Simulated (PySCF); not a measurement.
CH10NPSi2.
Structure used (GFN2-xTB), in Å, numbered top down from 1:
```
atom  x, y, z in Å
C1    -2.840    0.504    0.301
N2    -1.517    0.377   -0.261
Si3   -0.156   -0.113    0.662
Si4    1.614   -0.030   -0.818
P5     3.493   -0.328    0.360
H6    -3.429    1.221   -0.272
H7    -3.378   -0.450    0.323
H8    -2.749    0.863    1.323
H9    -1.554    0.143   -1.241
H10   -0.099    0.840    1.779
H11   -0.305   -1.439    1.306
H12    1.842    1.244   -1.516
H13    1.561   -1.023   -1.909
H14    3.238   -1.650    0.663
H15    4.276   -0.670   -0.721
```

Method used: TDDFT PBE0/def2-SVPD, vertical, gas phase, core orbitals frozen in the response in PySCF 2.14.0, density-fitted response routines.

Ground-to-excited transition dipoles (e·a0, same axes as the geometry; the sign carries no meaning), for the states with f of 0.002 or more among the lowest 8:

```tsv
state	E (hartree)	μx	μy	μz
S2	0.2113	0.403	0.031	0.318
S3	0.2192	0.191	-0.141	0.180
S6	0.2340	-0.297	-0.204	-0.034
S7	0.2375	-0.033	-0.129	0.019
S8	0.2415	0.092	0.199	-0.100
```

Question: What oscillator strength does each state have?

Answer: f = (2/3) ΔE |μ|² with ΔE in hartree (27.2114 eV).

```json
{"state": "S2", "|μ|² (au)": "0.265", "|μ| (D)": "1.31", "f": "0.037"}
{"state": "S3", "|μ|² (au)": "0.089", "|μ| (D)": "0.76", "f": "0.013"}
{"state": "S6", "|μ|² (au)": "0.131", "|μ| (D)": "0.92", "f": "0.020"}
{"state": "S7", "|μ|² (au)": "0.018", "|μ| (D)": "0.34", "f": "0.003"}
{"state": "S8", "|μ|² (au)": "0.058", "|μ| (D)": "0.61", "f": "0.009"}
```

Question: Which bond between heavy atoms lies closest to the direction of the S2 transition dipole?

Answer: Si4–P5, at 13° from it; next N2–Si3 at 21°.

Question: What angle do the transition dipoles of S2 and S3 make?

Answer: |cos θ| = |μa·μb| / (|μa| |μb|) = 0.85, so θ ≈ 32° (taken between 0 and 90°, since the signs are arbitrary).

Question: What peak molar absorption coefficient would the strongest computed level give as a lone Gaussian band 0.3 eV wide at half height?

Answer: ε(max) = 2.175×10⁸ f / FWHM, with the width in cm⁻¹. S2: 2.175×10⁸ × 0.0373 / 2420 ≈ 3400 L mol⁻¹ cm⁻¹.

One conformer stands for the species.

The TDDFT PBE0/def2-SVPD run behind this (15 atoms in its input) needed 18 s of wall time on one thread (processor not recorded).
